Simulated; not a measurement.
Results of a calculation; reference values are marked as such.
Problem. The mean radii <r> (bohr) of the occupied orbitals of an atom or ion are listed with their occupations. Code: a radial shooting solver on a logarithmic mesh with Libxc functionals. Model: scalar-relativistic Kohn-Sham, HCTH/407, spin-polarised, spherical densities, finite nucleus; Fermi nuclear charge, rms radius of each element as measured or else 0.836 A^(1/3) + 0.57 fm.

orbital  occ.      <r>
1s down     1  0.01388
1s up       1  0.01388
2s up       1  0.05828
2s down     1  0.05828
2p up       3  0.05412
2p down     3  0.05412
3s up       1   0.1503
3s down     1   0.1503
3p up       3   0.1542
3p down     3   0.1542
3d up       5   0.1402
3d down     5   0.1402
4s up       1   0.3259
4s down     1   0.3259
4p up       3   0.3504
4p down     3   0.3504
4d up       5   0.3637
4d down     5   0.3637
4f up       7   0.3614
4f down     7   0.3613
5s up       1   0.6817
5s down     1   0.6809
5p up       3   0.7672
5p down     3   0.7659
5d up       5   0.9047
5d down     5   0.9026
6s up       1    1.496
6s down     1    1.502
6p up       3    1.807
6p down     3    1.825
5f up       2    1.455

Name the element and its charge. Open shells, if any, are filled with parallel spins first.

Solution. Z = 91, protactinium, charge +3: Pa3+ in [Rn] 5f2. The 1s radius gives Z: for a bare nucleus <r> = (2 gamma + 1)/(2Z) with gamma = sqrt(1 - (Z/c)^2), 0.01371 bohr for Z = 91, and screening makes it slightly larger (0.01388 here). The occupations add up to 88, and the charge is Z minus that.

Timing: the calculation behind this took 0.34 s of wall time on one thread of Arm Neoverse V2. The host was shared with other jobs, which can slow a run.
